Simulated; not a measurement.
Values are calculated unless marked as measured or tabulated.
Kinetic energies: the exact non-interacting value of the Kohn-Sham orbitals and orbital-free approximations, as 100 (|E| - |E exact|)/|E exact|, negative where the magnitude is too small. Species: Hg [Hg]; S+ [Ne] 3s2 3p3; Og [Rn] 5f14 6d10 7s2 7p6. Code: a radial shooting solver on a logarithmic mesh with Libxc functionals. Model: non-relativistic Kohn-Sham, exchange-only B88, spin-polarised, spherical densities, point nucleus. Every spin shell is full or empty, so the densities are truly spherical. Functionals are evaluated on that one density, not self-consistently.

| functional | Hg | S+ | Og |
|---|---|---|---|
| exact (hartree) | 18409.2 | 397.160 | 46324.4 |
| Thomas-Fermi | -4.62 | -7.27 | -4.08 |
| TF + vW | +30.78 | +53.53 | +26.98 |
| TF + vW/5 | +2.46 | +4.89 | +2.13 |
| LC94 | +0.02 | +0.18 | +0.03 |
| APBEK | +0.04 | +0.31 | +0.04 |
| revAPBEK | +0.18 | +0.67 | +0.15 |
| Thakkar | -0.78 | -0.03 | -0.89 |
| Pearson | -0.84 | -1.54 | -0.74 |
| LKT | +15.90 | +30.67 | +13.75 |
| PG1 | +12.40 | +24.84 | +10.67 |
| DePristo-Kress | -0.20 | +0.08 | -0.22 |
| Ernzerhof | -0.48 | +0.12 | -0.46 |

Cost: 3 timed runs behind this took 0.19 to 0.53 s of wall time each, on one thread (processor not recorded).
